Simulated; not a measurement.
Question: Species: Np75+. Configuration: [Ar]. Calculated with a radial shooting solver on a logarithmic mesh with Libxc functionals: scalar-relativistic Kohn-Sham, BLYP, spin-polarised, spherical densities, finite nucleus; Fermi nuclear charge, rms radius 5.7436 fm. Some entries of the table are withheld. Estimate them.

orbital  occ.  eigenvalue (eV)  <r> (bohr)
1s          2        -125591.7     0.01344
2s          2        -28742.48         (1)
2p          6        -24923.70         (2)
3s          2              (3)      0.1376
3p          6        -10189.11         (4)

Answer: 
(1) 2s <r> (bohr): 0.05599
(2) 2p <r> (bohr): 0.05217
(3) 3s eigenvalue (eV): -11282.83
(4) 3p <r> (bohr): 0.1394

Run time: the run behind this needed 0.12 s (wall time) on one thread (processor not recorded).
